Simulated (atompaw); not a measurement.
**Pseudopotential generation for erbium (Er): PAW (atompaw), PBE, scalar-relativistic.**

atompaw 4.2.0.5 input, output lines left out:

```
Er 68
GGA-PBE scalarrelativistic loggrid 2001 logderivrange -6 5 276
6 6 5 4 0 0
6 0 1.5
6 1 0
5 2 1
4 3 11
0 0 0
c
c
c
c
v
v
c
c
c
v
v
c
c
v
c
2
2.95 2.70 2.20 2.15
n
n
y
1.1
n
custom polynom vanderbiltortho sinc
bessel
2.20
2.95
2.05
2.70
2.95
2.95
```

All-electron outer shells of the reference configuration (PBE, scalar-relativistic, ld1.x):

```tsv
shell	level (eV)	outermost node (bohr)	outermost maximum (bohr)
5s	-59.13	0.60	1.10
5p	-32.88	0.65	1.26
4f	-12.59	–	0.51
6s	-7.02	1.49	3.14
5d	-4.96	0.73	1.86
6p	-3.52	1.80	4.13
```

(1) Estimate the cutoffs (Ry, on a coarse ladder) from which the occupation-weighted sum of valence levels, in a spherical-Bessel basis at the reference potential, stays within 10 and 1 mRy of its value at 400 Ry.

(2) What does a ghost test show?

(3) Is the overlap operator S = 1 + Σ q|β⟩⟨β| positive definite (Bessel basis up to 400 Ry)?

(4) Which valence shell sets the plane-wave cutoff?

## Answers

(1) 18 Ry and 35 Ry.

(2) No extra level below or beside the all-electron valence levels (s, p, d, f tested).

(3) Yes: its lowest eigenvalue is 0.52 (s channel).

(4) 5p: its level needs 21 Ry to come within 1 mRy, against 15 Ry for 5d.

Timing: the atompaw run behind this needed 11 s of wall time on one thread (processor not recorded).
